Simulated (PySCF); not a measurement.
33S chemical shifts

No relativistic terms, equivalent nuclei averaged, isolated molecule, single conformer. NMR shieldings at PBE0/pcSseg-1/GIAO; structure optimised with GFN2-xTB; PySCF 2.14.0 with density-fitted response routines.

Shieldings were converted by a linear fit to measured shifts: 33S: δ = 158.28 − 0.937σ (rms 33.3 ppm, 20 shifts vs sulfate, solution or neat liquid). A few per cent of atoms miss by over 2 rms, more outside the fitted compound classes.

(1) Give the 33S shifts of `CS[Si@H]1[SiH2][Si@H](C)[SiH2]1`.

(2) Order these by 33S shift, lowest first.
A. C=C[SiH2][SiH2]S[SiH2][SiH3]
B. CS[Si@@H]1C[SiH2][SiH2][SiH2]1
C. C[P@@](=O)(c1ccsc1)C(F)(F)F
D. C=CSC

Results:

(1) 
| compound | environment | δ (ppm) |
| --- | --- | --- |
| CS[Si@H]1[SiH2][Si@H](C)[SiH2]1 | sulfur bonded to C, Si | -520 |

(2) A (-648 ppm, sulfur bonded to 2 Si), B (-497 ppm, sulfur bonded to C, Si), D (-294 ppm, sulfide sulfur), C (-78 ppm, aromatic ring sulfur).

Run times: 5 timed runs behind this (PBE0/pcSseg-1 NMR shielding; inputs of 10 to 19 atoms) needed 5.2 to 79 s of wall time each (median 62 s), on one thread of various Arm Neoverse and Intel Xeon processors (where recorded). Some hosts were shared with other jobs.
